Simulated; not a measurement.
An input meant for Al(NMe3)Et3 (C9H24AlN) (charge 0, singlet; atoms displaced at random, 0.08 Å in each coordinate; with a point charge).

```yaml
crystal:
  periodic: [false, false, false]
  atoms:
    - {symbol: Al, position_ang: [-0.015441, -0.033478, -0.295888]}
    - {symbol: N, position_ang: [0.025742, -0.194487, 1.574144]}
    - {symbol: C, position_ang: [0.194242, -1.535613, 2.118632]}
    - {symbol: C, position_ang: [0.993109, 0.748532, 2.128817]}
    - {symbol: C, position_ang: [-1.396838, 0.329664, 2.238490]}
    - {symbol: H, position_ang: [0.348502, -1.515960, 3.223244]}
    - {symbol: H, position_ang: [1.273455, -1.777848, 1.727932]}
    - {symbol: H, position_ang: [-0.704297, -2.277923, 1.862672]}
    - {symbol: H, position_ang: [1.963964, 0.437765, 1.722888]}
    - {symbol: H, position_ang: [1.022850, 1.794976, 1.948981]}
    - {symbol: H, position_ang: [1.036014, 0.833280, 3.325671]}
    - {symbol: H, position_ang: [-1.316337, 1.400372, 1.921851]}
    - {symbol: H, position_ang: [-2.068971, -0.271694, 1.780028]}
    - {symbol: H, position_ang: [-1.433016, 0.349840, 3.341184]}
    - {symbol: C, position_ang: [1.826470, -0.409999, -0.930571]}
    - {symbol: C, position_ang: [2.221551, -0.647735, -2.451639]}
    - {symbol: H, position_ang: [2.360741, -1.173212, -0.377513]}
    - {symbol: H, position_ang: [2.436809, 0.644389, -0.634223]}
    - {symbol: H, position_ang: [3.218097, -0.682328, -2.709598]}
    - {symbol: H, position_ang: [1.549721, -1.691906, -2.627480]}
    - {symbol: H, position_ang: [1.723894, 0.205896, -3.049600]}
    - {symbol: C, position_ang: [-0.886108, 1.673718, -0.763967]}
    - {symbol: C, position_ang: [-0.203951, 2.973928, -0.511330]}
    - {symbol: H, position_ang: [-1.832098, 1.582695, -0.791765]}
    - {symbol: H, position_ang: [-0.928249, 1.509926, -2.044760]}
    - {symbol: H, position_ang: [-0.678702, 3.902437, -1.019181]}
    - {symbol: H, position_ang: [-0.152464, 3.099932, 0.736887]}
    - {symbol: H, position_ang: [0.785941, 3.153807, -0.604199]}
    - {symbol: C, position_ang: [-1.305600, -1.641538, -0.770358]}
    - {symbol: C, position_ang: [-1.818566, -1.675175, -2.172859]}
    - {symbol: H, position_ang: [-1.999725, -1.784079, -0.067772]}
    - {symbol: H, position_ang: [-0.700945, -2.654896, -0.593860]}
    - {symbol: H, position_ang: [-2.466547, -2.585174, -2.469204]}
    - {symbol: H, position_ang: [-2.472711, -0.830408, -2.328657]}
    - {symbol: H, position_ang: [-0.990161, -1.695787, -2.989230]}
basis:
  gaussian: {orbitals: def2-SVPD, final_grid: {core_spheres: 8, valence_spheres: 7, degree: 23}, point_charges: [{charge: -1.00, position_ang: [7.781, -0.299, 0.900]}]}
total_charge: -2
hamiltonian: {xc: {name: PBE0}}
scf: {omitted_lower_state_checks: [starts]}
```

```sh
$ dft run in.yaml --threads 4 --pin off --events-out ev --progress --plain --max-ram 6963MiB
```

It prints (some lines left out):

```
Functional definition: PBE0
3477 factors; their error is unknown
mean field evaluation 1: about -17756.8757 eV, gradient 7.2e1 eV
mean field evaluation 2: about -17726.7437 eV, gradient 1.2e2 eV
mean field evaluation 4: about -17771.7940 eV, gradient 1.6e1 eV
mean field evaluation 8: about -17772.9239 eV, gradient 2.9e-1 eV
mean field evaluation 16: about -17772.8718 eV, gradient 6.5e-3 eV
mean field -17772.87177270 eV, -653.1409907614 hartree, gradient 4.3e-5 eV, S^2 0.000000; 0 other end points of the search recorded, 0 dependent functions left out
reference -17772.87181977 eV, -653.1409924913 hartree; 50, 50 occupied and 366, 366 virtual orbitals, 3477 factors
Total energy: -17772.87181977 eV, -653.1409924913 hartree
Checks for a lower state left out: starts
```

In this input the charge is far from what the species holds (-2 typed, 0 meant). The calculation finished and met its thresholds. The result belongs to that input, not to the species as meant.

A multiply charged anion in the gas phase is held together partly by the finite basis.

Time and hardware: the run behind this (35 atoms in its input) took 24 s (wall time) on 4 threads of Arm Neoverse V1. The host was shared, so the time is rough. The program was a development build.
